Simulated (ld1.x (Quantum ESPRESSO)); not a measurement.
**Pseudopotential generation for hydrogen: PAW, LDA (PZ), non-relativistic.**

ld1.x (Quantum ESPRESSO) 7.5 was run on this input:

```
&input
   title='H', zed=1., rel=0, dft='PZ', iswitch=3,
   config='1s1 2p-2',
   nld=2, rlderiv=0.90, eminld=-2.0, emaxld=5.0, deld=0.02
 /
 &inputp
   pseudotype=3, lpaw=.true., tm=.true., lloc=-2, rcloc=0.75,
   nlcc=.false.,
   which_augfun='BESSEL', rmatch_augfun=0.55,
   file_pseudopw='H.UPF', file_wfcaegen='ae.wfc', file_wfcncgen='nc.wfc', file_beta='beta', file_chi='chi', file_wfcusgen='us.wfc'
 /
4
1S  1  0   1.00   0.00  0.65  0.80  0.0
1S  1  0   0.00  -0.10  0.65  0.80  0.0
2P  2  1  -2.00   0.05  0.65  0.70  0.0
2P  2  1  -2.00   2.30  0.65  0.70  0.0
 &test
   configts(1)='1s1'
 /
```

Command:

```bash
ld1.x < H.in > H.out
```

The program printed (shortened: banner, matrices, multipoles, cross overlaps and the repeated all-electron block are left out):

```
Program LD1 v.7.5
     --------------------------- All-electron run ----------------------------

     H

     atomic number is  1.00
     dft =PZ   lsd =0 sic =0 latt =0  beta=0.20 tr2=1.0E-14
     Exchange-correlation= PZ
                           (   1   1   0   0   0   0   0)
     mesh = 929 r(mesh) =  99.48432 a.u. xmin = -7.00 dx = 0.01250
     1 Ry =  13.60569312 eV

     n l     nl                  e(Ry)          e(Ha)          e(eV)
     1 0     1S 1( 1.00)        -0.4673        -0.2337        -6.3583

     final scf error:  5.8E-15 reached in  16 iterations

     Etot =      -0.891787 Ry,      -0.445894 Ha,     -12.133381 eV

     Ekin =       0.849662 Ry,       0.424831 Ha,      11.560243 eV
     Encl =      -1.841588 Ry,      -0.920794 Ha,     -25.056076 eV
     Eh   =       0.565562 Ry,       0.282781 Ha,       7.694865 eV
     Exc  =      -0.465424 Ry,      -0.232712 Ha,      -6.332414 eV

     normalization and overlap integrals

     s(1S/1S) =  1.000000  <r> =   1.6733  <r2> =    3.8158  r(max) =   1.0513

     ------------------------ End of All-electron run ------------------------

     --------------------- Generating PAW atomic setup --------------------

      Generating local potential from pseudized AE potential:
      Matching radius rcloc =   0.7500
      Enforcing V''(0)=0 (lloc=-2)

      Local pseudo, rcloc= 0.741 Estimated cut-off energy=    52.11 Ry

      Computing core charge for PAW:
      Integrated core pseudo-charge :   0.00
      Wfc-us  1S rcutus= 0.799  Estimated cut-off energy=    68.21 Ry
      Wfc-us  1S rcutus= 0.799  Estimated cut-off energy=    68.99 Ry
      Wfc-us  2P rcutus= 0.705  Estimated cut-off energy=   136.36 Ry
      Wfc-us  2P rcutus= 0.705  Estimated cut-off energy=   138.53 Ry

     Required augmentation: BESSEL   radius:    0.550000
     Suggested rho cutoff for augmentation: 176.44 Ry

     Estimated PAW energy =   -0.891787 Ryd

     ------------------- End of pseudopotential generation -------------------

     Computing logarithmic derivative in   0.89922
     Computing logarithmic derivative in   0.89922
     Computing the partial wave expansion
     R is outside the sphere for l=    0 j= 0.00
     R is outside the sphere for l=    0 j= 0.00
     R is outside the sphere for l=    1 j= 0.00
     R is outside the sphere for l=    1 j= 0.00

     ---------------------- Testing the pseudopotential ----------------------

     H

     atomic number is  1.00   valence charge is  1.00
     dft = SLA  PZ   NOGX NOGC   lsd =0 sic =0 latt =0  beta=0.20 tr2=1.0E-14
     mesh = 929 r(mesh) =  99.48432 xmin = -7.00 dx = 0.01250

     n l     nl             e AE (Ry)        e PS (Ry)    De AE-PS (Ry)
     1 0     1S   1( 1.00)       -0.46732       -0.46732        0.00000

     eps = 2.5E-23  iter =  1

     Etot =      -0.891787 Ry,      -0.445894 Ha,     -12.133381 eV
     Etotps =    -0.891787 Ry,      -0.445894 Ha,     -12.133381 eV

     Ekin =       0.849663 Ry,       0.424831 Ha,      11.560254 eV
     Encl =      -1.841588 Ry,      -0.920794 Ha,     -25.056087 eV
     Ehrt =       0.565562 Ry,       0.282781 Ha,       7.694865 eV
     Ecxc =      -0.465424 Ry,      -0.232712 Ha,      -6.332414 eV

     ---------------------- End of pseudopotential test ----------------------
```

Generation and configuration tests took about 1.5 s on one core of a shared server CPU.

Transferability test of the new file with ld1.x, input:

```
&input
   title='H', zed=1., rel=0, dft='PZ', iswitch=2,
   config='1s1 2p-2'
 /
 &test
   file_pseudo='H.UPF', nconf=4,
   configts(1)='1s1',
   configts(2)='1s0.5',
   configts(3)='1s1', lsdts(3)=1,
   configts(4)='1s0.5', lsdts(4)=1
 /
```

```bash
ld1.x < H.test.in > H.test.out
```

Pseudopotential blocks of its output, shortened (energy terms left out):

```
     ---------------------- Testing the pseudopotential ----------------------

     n l     nl             e AE (Ry)        e PS (Ry)    De AE-PS (Ry)
     1 0     1S   1( 1.00)       -0.46732       -0.46732        0.00000

     eps = 5.3E-23  iter =  1

     Etot =      -0.891787 Ry,      -0.445894 Ha,     -12.133381 eV
     Etotps =    -0.891787 Ry,      -0.445894 Ha,     -12.133381 eV

     ---------------------- End of pseudopotential test ----------------------

          ---------------------- Testing the pseudopotential ----------------------

     n l     nl             e AE (Ry)        e PS (Ry)    De AE-PS (Ry)
     1 0     1S   1( 0.50)       -0.90668       -0.90668        0.00000

     eps = 4.6E-17  iter =  4

     Etot =      -0.550405 Ry,      -0.275203 Ha,      -7.488647 eV
     Etotps =    -0.550405 Ry,      -0.275203 Ha,      -7.488647 eV
     dEtot_ae =       0.341382 Ry
     dEtot_ps =       0.341382 Ry,   Delta E=       0.000000 Ry

     ---------------------- End of pseudopotential test ----------------------

          ---------------------- Testing the pseudopotential ----------------------

     n l     nl             e AE (Ry)        e PS (Ry)    De AE-PS (Ry)
     1 0     1S   1( 1.00)       -0.53831       -0.53831        0.00000
     1 0     1S   2( 0.00)       -0.16665       -0.16664       -0.00000

     eps = 5.8E-16  iter =  4

     Etot =      -0.957701 Ry,      -0.478850 Ha,     -13.030185 eV
     Etotps =    -0.957701 Ry,      -0.478851 Ha,     -13.030186 eV
     dEtot_ae =      -0.065914 Ry
     dEtot_ps =      -0.065914 Ry,   Delta E=       0.000000 Ry

     ---------------------- End of pseudopotential test ----------------------

          ---------------------- Testing the pseudopotential ----------------------

     n l     nl             e AE (Ry)        e PS (Ry)    De AE-PS (Ry)
     1 0     1S   1( 0.50)       -0.98124       -0.98124       -0.00000
     1 0     1S   2( 0.00)       -0.63617       -0.63617       -0.00000

     eps = 1.2E-16  iter =  4

     Etot =      -0.578855 Ry,      -0.289427 Ha,      -7.875719 eV
     Etotps =    -0.578855 Ry,      -0.289427 Ha,      -7.875719 eV
     dEtot_ae =       0.312932 Ry
     dEtot_ps =       0.312932 Ry,   Delta E=      -0.000000 Ry

     ---------------------- End of pseudopotential test ----------------------
```
